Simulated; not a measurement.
Results of a calculation; reference values are marked as such.
Ionisation ladder of einsteinium, from Es88+ to Es98+. Each ion is in the ground configuration listed by NIST, and IE = E(next ion) - E(this ion), with E = 0 for the bare nucleus. Level of theory: scalar-relativistic Kohn-Sham, r2SCAN, spin-polarised, spherical densities, finite nucleus; open shells are filled with parallel spins first (spin-orbit coupling, left out, can overturn this in heavy ions); meta-GGA in the generalised Kohn-Sham scheme; Fermi nuclear charge, rms radius 5.85 fm (estimated from 0.836 A^(1/3) + 0.57 fm) (a radial shooting solver on a logarithmic mesh with Libxc functionals).

| species | configuration | E (hartree) | IE, Delta-SCF (eV) | -e(HOMO) (eV) | HOMO | <r> HOMO (bohr) | IE, NIST (eV) | kind | error (eV) |
|---|---|---|---|---|---|---|---|---|---|
| Es88+ | [Ne] 3s1 | -22047.4974 | 14703.0 | 14640.2 | 3s up | 0.123 | 14700 | theory | +3.0 |
| Es89+ | [Ne] | -21507.1734 | 31121 | 30907 | 2p | 0.0479 | 29700 | theory | +1420.5 |
| Es90+ | [He] 2s2 2p5 | -20363.5145 | 31579 | 31369 | 2p down | 0.0477 | 30100 | theory | +1478.9 |
| Es91+ | [He] 2s2 2p4 | -19203.0099 | 32024 | 31821 | 2p down | 0.0475 | 30700 | theory | +1324.1 |
| Es92+ | [He] 2s2 2p3 | -18026.1475 | 32680 | 32458 | 2p up | 0.0471 | 31100 | theory | +1580.4 |
| Es93+ | [He] 2s2 2p2 | -16825.1654 | 33150 | 32930 | 2p up | 0.0469 | 37400 | theory | -4250.5 |
| Es94+ | [He] 2s2 2p1 | -15606.9427 | 33605 | 33393 | 2p up | 0.0467 | 38100 | theory | -4494.9 |
| Es95+ | [He] 2s2 | -14371.9791 | 39059 | 38900 | 2s | 0.0495 | 38900 | theory | +158.6 |
| Es96+ | [He] 2s1 | -12936.6007 | 39568 | 39403 | 2s up | 0.0494 | 39451 | theory | +117.0 |
| Es97+ | [He] | -11482.4870 | 155142 | 154434 | 1s | 0.0121 | 154344 | theory | +797.9 |
| Es98+ | 1s1 | -5781.1262 | 157312 | 156599 | 1s up | 0.0121 | 156927 | theory | +385.5 |

Reference values: NIST Atomic Spectra Database (exp. = measured, semi-emp. = semi-empirical, theory = theoretical value adopted there). Errors are taken from the NIST values before rounding. The ionisation energy per charge of the ion left behind rises most, in proportion, at Es97+ ([He]), from 407.92 to 1583.1 eV. Open shells are spherical and high-spin; term and fine-structure splittings are not resolved. Spin-orbit splitting is averaged out at the scalar-relativistic level.

Timing: 11 timed runs behind this took 0.03 to 0.12 s of wall time each (median 0.08 s), on one thread (processor not recorded).
